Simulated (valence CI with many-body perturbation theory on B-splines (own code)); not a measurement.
## Energy levels of Lr⁸⁹⁺

Calculated by configuration interaction combined with many-body perturbation theory (CI+MBPT): four valence electrons over a frozen Dirac-Fock core [Ne], a basis of 11 s, 11 p, 10 d, 8 f, 5 g, 2 h functions for each j, with the one-electron correlation potential Σ1 (screened to all orders), the two-electron term Σ2, the three-electron term Σ3, Breit, model QED; selected single and double excitations, second order for the rest, scaled by the run's own slope (own B-spline code, finite nucleus).

The last digits are not significant, and no measured levels were compared; by estimate large intervals hold to a few tenths of a per cent, small ones and those within an open d or f shell to about a per cent. Among the levels kept, up to 660 cm⁻¹ of a level comes from second order outside the variational space, and about a tenth of that is noise between levels of different J, which matters for small intervals.

Levels 46 to 90 of 169, with energies above the lowest level, (3s^2 3p1/2^2) J=0. "Leading %" is the weight of the configuration and term that name the level; weights of strongly mixed levels are sums over their largest components and can fall short. In the jj column 3d3/2^4 stands for four electrons in 3d with j = 3/2. Lifetimes count E1, E2, E3, M1 and M2 decay at the calculated energies, and are blank where another channel may lead or the interval is too uncertain; long ones can be off by a factor of two.

| No. | Configuration | Term | J | E (Ry) | Leading % | Lifetime | Second component | g | Leading jj |
| --- | --- | --- | --- | --- | --- | --- | --- | --- | --- |
| 46 | 3s2.3p.3d | 1P° | 1 | 332.55 | 61 | 397 fs | 28 % 3s2.3p.3d 3P° | 1.065 | 3s^2 3p3/2 3d5/2 (99 %) |
| 47 | 3s2.3d2 | 3P | 0 | 335.10 | 34 | 4.93 fs | 32 % 3s.3p2.3d 3P |  | 3s^2 3d3/2^2 (55 %) |
| 48 | 3s.3p.3d2 | 5G° | 2 | 343.64 | 32 | 378 fs | 24 % 3s.3p.3d2 3F° | 0.709 | 3s 3p1/2 3d3/2^2 (72 %) |
| 49 | 3p3.3d | 3P° | 0 | 345.99 | 43 | 194 fs | 15 % 3p3.3d 5D° |  | 3p1/2^2 3p3/2 3d3/2 (66 %) |
| 50 | 3s.3p2.3d | 5D | 4 | 346.01 | 46 | 3.23 ps | 35 % 3s.3p2.3d 5F | 1.361 | 3s 3p1/2 3p3/2 3d5/2 (99 %) |
| 51 | 3s.3p.3d2 | 5G° | 3 | 346.23 | 14 | 845 fs | 14 % 3s.3p.3d2 3G° | 0.976 | 3s 3p1/2 3d3/2^2 (69 %) |
| 52 | 3s.3p.3d2 | 5G° | 2 | 346.40 | 20 | 42.3 fs | 14 % 3p3.3d 3D° | 0.838 | 3p1/2^2 3p3/2 3d3/2 (54 %) |
| 53 | 3p3.3d | 3D° | 1 | 346.94 | 28 | 73.4 fs | 22 % 3p3.3d 3P° | 1.005 | 3p1/2^2 3p3/2 3d3/2 (81 %) |
| 54 | 3p3.3d | 3F° | 3 | 348.27 | 19 | 16.0 fs | 15 % 3p3.3d 3G° | 1.023 | 3p1/2^2 3p3/2 3d3/2 (68 %) |
| 55 | 3s.3p2.3d | 3P | 2 | 348.36 | 34 | 129 fs | 17 % 3s.3p2.3d 5P | 1.339 | 3s 3p1/2 3p3/2 3d5/2 (96 %) |
| 56 | 3s.3p2.3d | 3G | 5 | 348.53 | 65 | 18.9 ps | 35 % 3s.3p2.3d 5F | 1.241 | 3s 3p1/2 3p3/2 3d5/2 (100 %) |
| 57 | 3s.3p2.3d | 3F | 3 | 349.37 | 37 | 346 fs | 34 % 3s.3p2.3d 5P | 1.309 | 3s 3p1/2 3p3/2 3d5/2 (99 %) |
| 58 | 3s.3p2.3d | 3D | 3 | 350.53 | 58 | 135 fs | 14 % 3s.3p2.3d 3F | 1.252 | 3s 3p1/2 3p3/2 3d5/2 (95 %) |
| 59 | 3s.3p2.3d | 3P | 1 | 350.89 | 32 | 318 fs | 28 % 3s.3p2.3d 3D | 1.158 | 3s 3p1/2 3p3/2 3d5/2 (99 %) |
| 60 | 3s.3p2.3d | 3F | 4 | 351.06 | 41 | 199 fs | 32 % 3s.3p2.3d 1G | 1.155 | 3s 3p1/2 3p3/2 3d5/2 (95 %) |
| 61 | 3s.3p.3d2 | 3D° | 1 | 351.21 | 34 | 13.4 fs | 22 % 3s.3p.3d2 5F° | 0.771 | 3s 3p1/2 3d3/2^2 (97 %) |
| 62 | 3s.3p.3d2 | 3P° | 0 | 351.42 | 35 | 10.7 fs | 29 % 3s.3p.3d2 5D° |  | 3s 3p1/2 3d3/2^2 (66 %) |
| 63 | 3s.3p2.3d | 1D | 2 | 351.49 | 34 | 88.5 fs | 16 % 3s.3p2.3d 3P | 1.093 | 3s 3p1/2 3p3/2 3d5/2 (97 %) |
| 64 | 3s.3p2.3d | 3D | 3 | 352.05 | 30 | 31.1 fs | 18 % 3s2.3d2 3F | 1.155 | 3s 3p1/2 3p3/2 3d5/2 (82 %) |
| 65 | 3s.3p.3d2 | 3P° | 1 | 352.15 | 15 | 10.5 fs | 11 % 3s.3p.3d2 5D° | 1.089 | 3s 3p1/2 3d3/2^2 (84 %) |
| 66 | 3s.3p2.3d | 3F | 4 | 352.29 | 48 | 53.2 fs | 21 % 3s.3p2.3d 3G | 1.144 | 3s 3p1/2 3p3/2 3d5/2 (83 %) |
| 67 | 3s.3p.3d2 | 3D° | 2 | 352.56 | 15 | 7.94 fs | 13 % 3s.3p.3d2 5F° | 1.102 | 3s 3p1/2 3d3/2^2 (82 %) |
| 68 | 3s.3p2.3d | 3P | 1 | 352.60 | 19 | 67.3 fs | 17 % 3s2.3d2 3P | 1.079 | 3s 3p1/2 3p3/2 3d5/2 (82 %) |
| 69 | 3s2.3d2 | 3P | 2 | 353.90 | 15 | 109 fs | 13 % 3s.3p2.3d 1D | 1.163 | 3s 3p1/2 3p3/2 3d5/2 (69 %) |
| 70 | 3s.3p2.3d | 3F | 3 | 354.07 | 21 | 22.5 fs | 20 % 3s.3p2.3d 1F | 1.118 | 3s 3p1/2 3p3/2 3d5/2 (81 %) |
| 71 | 3s.3p2.3d | 3D | 1 | 354.11 | 28 | 171 fs | 22 % 3s.3p2.3d 3S | 1.161 | 3s 3p1/2 3p3/2 3d5/2 (91 %) |
| 72 | 3s.3p2.3d | 3P | 0 | 354.38 | 53 | 159 fs | 41 % 3s.3p2.3d 1S |  | 3s 3p1/2 3p3/2 3d5/2 (96 %) |
| 73 | 3s.3p2.3d | 3D | 2 | 355.37 | 33 | 14.7 fs | 27 % 3s.3p2.3d 3P | 1.154 | 3s 3p1/2 3p3/2 3d5/2 (99 %) |
| 74 | 3s2.3d2 | 3F | 3 | 357.91 | 58 | 9.32 fs | 13 % 3s.3p2.3d 3F | 1.058 | 3s^2 3d3/2 3d5/2 (58 %) |
| 75 | 3s2.3d2 | 1G | 4 | 358.63 | 61 | 11.2 fs | 18 % 3s2.3d2 3F | 1.044 | 3s^2 3d3/2 3d5/2 (79 %) |
| 76 | 3s2.3d2 | 3P | 2 | 358.87 | 33 | 9.23 fs | 17 % 3s2.3d2 1D | 1.147 | 3s^2 3d3/2 3d5/2 (65 %) |
| 77 | 3s2.3d2 | 3P | 1 | 359.34 | 73 | 9.69 fs | 10 % 3s.3p2.3d 3P | 1.453 | 3s^2 3d3/2 3d5/2 (73 %) |
| 78 | 3p2.3d2 | 3F | 2 | 370.89 | 41 | 2.08 ps | 20 % 3p2.3d2 5G | 0.759 | 3p1/2^2 3d3/2^2 (99 %) |
| 79 | 3s.3p.3d2 | 5G° | 3 | 372.73 | 30 | 442 fs | 20 % 3s.3p.3d2 5F° | 1.087 | 3s 3p1/2 3d3/2 3d5/2 (95 %) |
| 80 | 3s.3p.3d2 | 3D° | 2 | 373.20 | 23 | 274 fs | 19 % 3s.3p.3d2 5D° | 1.211 | 3s 3p1/2 3d3/2 3d5/2 (87 %) |
| 81 | 3p3.3d | 3F° | 4 | 373.26 | 24 | 124 fs | 12 % 3s.3p.3d2 3G° | 1.150 | 3s 3p1/2 3d3/2 3d5/2 (50 %) |
| 82 | 3s.3p.3d2 | 5D° | 1 | 373.87 | 36 | 453 fs | 34 % 3s.3p.3d2 5P° | 1.751 | 3s 3p1/2 3d3/2 3d5/2 (98 %) |
| 83 | 3p2.3d2 | 3P | 0 | 373.89 | 59 | 2.17 ps | 24 % 3p2.3d2 5D |  | 3p1/2^2 3d3/2^2 (99 %) |
| 84 | 3s.3p.3d2 | 5G° | 4 | 374.23 | 28 | 196 fs | 19 % 3s.3p.3d2 3G° | 1.140 | 3s 3p1/2 3d3/2 3d5/2 (72 %) |
| 85 | 3p3.3d | 3D° | 2 | 375.17 | 20 | 68.6 fs | 16 % 3p3.3d 3P° | 1.171 | 3p1/2^2 3p3/2 3d5/2 (69 %) |
| 86 | 3s.3p.3d2 | 3G° | 3 | 376.09 | 42 | 213 fs | 15 % 3s.3p.3d2 3F° | 0.996 | 3s 3p1/2 3d3/2 3d5/2 (99 %) |
| 87 | 3s.3p.3d2 | 3G° | 5 | 376.12 | 33 | 567 fs | 31 % 3s.3p.3d2 3H° | 1.087 | 3s 3p1/2 3d3/2 3d5/2 (100 %) |
| 88 | 3p3.3d | 3D° | 3 | 376.28 | 19 | 131 fs | 9 % 3p3.3d 1F° | 1.191 | 3p1/2^2 3p3/2 3d5/2 (58 %) |
| 89 | 3s.3p.3d2 | 3H° | 4 | 376.56 | 46 | 182 fs | 22 % 3s.3p.3d2 1G° | 0.927 | 3s 3p1/2 3d3/2 3d5/2 (94 %) |
| 90 | 3s.3p.3d2 | 3D° | 2 | 376.92 | 25 | 239 fs | 11 % 3s.3p.3d2 1D° | 1.020 | 3s 3p1/2 3d3/2 3d5/2 (98 %) |

Where two levels of one J and parity lie close, their mixing, g and order are uncertain.

Run time: a run of the calculation behind this needed 1.9 min on one thread of Arm Neoverse V2. The host was shared, so the time is rough.
